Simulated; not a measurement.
```yaml
crystal:
  periodic: [false, false, false]
  atoms:
    - {symbol: B, position_ang: [-0.462168, -0.149717, 1.163940]}
    - {symbol: C, position_ang: [0.748965, -0.611587, 0.221055]}
    - {symbol: Ge, position_ang: [-0.179622, 0.549356, -1.040640]}
    - {symbol: O, position_ang: [-1.257654, 0.694138, 0.454118]}
    - {symbol: H, position_ang: [-0.702662, -0.444491, 2.301600]}
    - {symbol: H, position_ang: [0.783666, -1.671962, -0.032835]}
    - {symbol: H, position_ang: [1.746050, -0.292610, 0.527878]}
    - {symbol: H, position_ang: [-0.983369, -0.047378, -2.207569]}
    - {symbol: H, position_ang: [0.395296, 1.928050, -1.404646]}
basis:
  gaussian: {orbitals: x2c-TZVPPall}
magnetization: {spin_polarized: true, initial_magnetization: 0}
hamiltonian: {xc: {name: CAM-B3LYP}, dispersion: d3bj}
output: {forces: true}
```

```sh
$ dft run in.yaml --threads 2 --pin off --events-out ev --progress --plain --max-ram 4352MiB
```

Shortened log:

```
Functional definition: CAM-B3LYP
1213 factors; their error is unknown
306 factors; integrals over basis functions are off by at most 1.3e-5 eV
mean field evaluation 1: about -60951.3877 eV, gradient 4.8e1 eV
mean field evaluation 2: about -60943.9054 eV, gradient 6.7e1 eV
mean field evaluation 4: about -60959.7689 eV, gradient 3.5e0 eV
mean field evaluation 8: about -60959.8203 eV, gradient 3.5e-2 eV
mean field evaluation 16: about -60959.9226 eV, gradient 3.9e-5 eV
mean field -60959.92262376 eV, -2240.2358363036 hartree, gradient 6.4e-6 eV, S^2 0.000000; 0 other end points of the search recorded, 0 dependent functions left out
reference -60959.92275186 eV, -2240.2358410111 hartree; 28, 28 occupied and 183, 183 virtual orbitals, 1213 factors
Total energy: -60960.05882691 eV, -2240.2408416770 hartree
Relativity: scalar
Atom 0 at    -0.462168    -0.149717     1.163940 Å, force    -0.120455     0.020377     0.156795 eV/Å
Atom 1 at     0.748965    -0.611587     0.221055 Å, force    -0.029748     0.022057    -0.002951 eV/Å
Atom 2 at    -0.179622     0.549356    -1.040640 Å, force     0.040520     0.077235    -0.259634 eV/Å
Atom 3 at    -1.257654     0.694138     0.454118 Å, force     0.190455    -0.152680     0.048337 eV/Å
Atom 4 at    -0.702662    -0.444491     2.301600 Å, force     0.031598     0.034893    -0.140023 eV/Å
Atom 5 at     0.783666    -1.671962    -0.032835 Å, force    -0.015535     0.117856     0.015535 eV/Å
Atom 6 at     1.746050    -0.292610     0.527878 Å, force    -0.111184    -0.019429    -0.040234 eV/Å
Atom 7 at    -0.983369    -0.047378    -2.207569 Å, force     0.102675     0.086694     0.166695 eV/Å
Atom 8 at     0.395296     1.928050    -1.404646 Å, force    -0.088325    -0.187003     0.055480 eV/Å
Dipole moment:     0.358312    -0.109878    -0.344847 e Å
```

Hardware: 2 threads of an Arm Neoverse V1 on a shared host. Wall time 11 s, peak host memory 0.79 GiB.
